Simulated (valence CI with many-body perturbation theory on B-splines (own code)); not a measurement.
## Lr62+: magnetic and hyperfine properties of the levels

Computed by valence CI with perturbative core correlation (CI+MBPT): five valence electrons over a frozen Dirac-Fock core [Kr], radial functions for each j: 7 s, 7 p, 8 d, 6 f, 4 g, 1 h, with the one-electron correlation potential Σ1 (screened to all orders), the two-electron term Σ2, the three-electron term Σ3, Breit, model QED; selected single and double excitations, second order for the rest (own B-spline code, finite nucleus).

The last digits are not significant, and no measured levels were compared; by estimate large intervals hold to a few tenths of a per cent, small ones and those within an open d or f shell to about a per cent. The list stops below the first excitations out of the core. Only levels of the ground parity were solved; by the run's estimate the other parity begins above the list, which can be wrong where configurations are misplaced.

A/g_I is the dipole constant over the nuclear g factor μ/I (μ in nuclear magnetons, uniformly magnetised nucleus), B/Q the quadrupole constant per barn. Both hold the static response of the core; the bare values leave it out. Large factors of s and p1/2 electrons are usually good to 5 to 10 %; those of open d and f shells near neutrality can be off by tens of per cent, and small factors of p3/2, d and f electrons come from cancelling terms and can be off by a factor of two or in sign, in half-filled shells by more. B is blank for J = 1/2, where it vanishes, and for nearly pure S terms. Energies count from the lowest level.

Levels are named by their leading jj configuration (3d3/2^4 stands for four electrons in 3d with j = 3/2), which in mixed levels can hold well under half, so a name can repeat and another be missing. Letters in brackets count levels of one name in rising energy.

```tsv
Level	E (cm⁻¹)	g	A/g_I (MHz)	A/g_I bare	B/Q (MHz/b)	B/Q bare
(4d3/2^4 4d5/2) J=5/2	0	1.221	35500	37500	80500	77100
(4d3/2^3 4d5/2^2) J=5/2 [a]	759570	1.315	17900	20600	23900	22600
(4d3/2^3 4d5/2^2) J=7/2 [a]	815390	1.169	40000	41500	93900	90700
(4d3/2^3 4d5/2^2) J=3/2 [a]	825050	1.107	55800	56900	71400	68900
(4d3/2^3 4d5/2^2) J=11/2	826430	1.088	55500	56400	-15900	-16300
(4d3/2^3 4d5/2^2) J=9/2	852820	1.126	48600	49700	89800	86600
(4d3/2^3 4d5/2^2) J=5/2 [b]	872940	1.118	50500	51600	-9560	-9070
(4d3/2^3 4d5/2^2) J=7/2 [b]	892050	1.053	62000	62600	-106000	-102000
(4d3/2^3 4d5/2^2) J=1/2	897980	1.690	-36900	-30800		
(4d3/2^3 4d5/2^2) J=3/2 [b]	988720	0.811	100000	99000	-102000	-98500
(4d3/2^2 4d5/2^3) J=5/2 [a]	1567600	1.346	8840	11700	2540	2470
(4d3/2^2 4d5/2^3) J=7/2 [a]	1614700	1.208	33800	35600	-1450	-1410
(4d3/2^2 4d5/2^3) J=11/2	1620500	1.094	53400	54300	623	637
(4d3/2^2 4d5/2^3) J=9/2 [a]	1628300	1.141	45300	46500	-4000	-3880
(4d3/2^2 4d5/2^3) J=13/2	1649700	1.067	58300	58900	-18.5	14.0
(4d3/2^2 4d5/2^3) J=1/2 [a]	1650500	0.402	174000	169000		
(4d3/2^2 4d5/2^3) J=3/2 [a]	1660100	1.155	43600	45000	59.8	-0.233
(4d3/2^2 4d5/2^3) J=5/2 [b]	1663600	1.018	66500	66700	-4080	-3890
(4d3/2^2 4d5/2^3) J=9/2 [b]	1693600	1.101	52400	53300	873	850
(4d3/2^2 4d5/2^3) J=7/2 [b]	1704200	0.982	73000	73000	-2350	-2260
(4d3/2^2 4d5/2^3) J=3/2 [b]	1711500	0.866	92500	91600	4570	4520
(4d3/2^2 4d5/2^3) J=5/2 [c]	1712100	1.052	60700	61200	3080	2900
(4d3/2^2 4d5/2^3) J=1/2 [b]	1744300	1.732	-54800	-48800		
(4d3/2^2 4d5/2^3) J=7/2 [c]	1748300	1.026	65500	65900	2060	1980
```

The calculation behind this took 3.5 min of wall time on one thread of Arm Neoverse V1. The host was shared, so the time is rough.
